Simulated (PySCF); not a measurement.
C2H8AlFO, neutral, multiplicity 1. Atoms are numbered in the order given.

```xyz
13

Al     0.2693    -1.2473    -0.1169
H      1.6358    -1.5844     0.6265
H      0.1217    -1.4465    -1.6938
F     -1.1675    -1.4810     0.7566
C      1.3584     1.4631    -0.4890
O      0.2602     0.7217     0.0340
C     -0.9979     1.4031     0.0295
H      1.4779     2.3958     0.0840
H      2.2544     0.8394    -0.3689
H      1.1956     1.6897    -1.5556
H     -1.2877     1.6519    -1.0049
H     -0.9156     2.3194     0.6344
H     -1.7203     0.7082     0.4736
```

Geometry: ωB97X-D3(BJ)/def2-SVP. The structure was generated by enumeration; whether it is a known compound was not checked.

Computed with PBE/def2-TZVP (PySCF).

Q: Estimate the frontier levels, gap, dipole moment and polarisability. (An estimate is asked for; the answer gives what the named calculation found.)

A: 
```json
{
 "highest_occupied_level": "-6.23 eV",
 "lowest_empty_level": "-0.53 eV",
 "orbital_gap": "5.70 eV",
 "dipole_moment": "5.34 D",
 "quadrupole, principal values (traceless, Buckingham form, about the centre of nuclear charge)": "-4.25, 0.79, 3.46 D·Å",
 "mean_static_polarisability": "59.0 bohr³ (8.74 Å³)",
 "polarisability_principal_values": "54.5, 59.1, 63.2 bohr³"
}
```
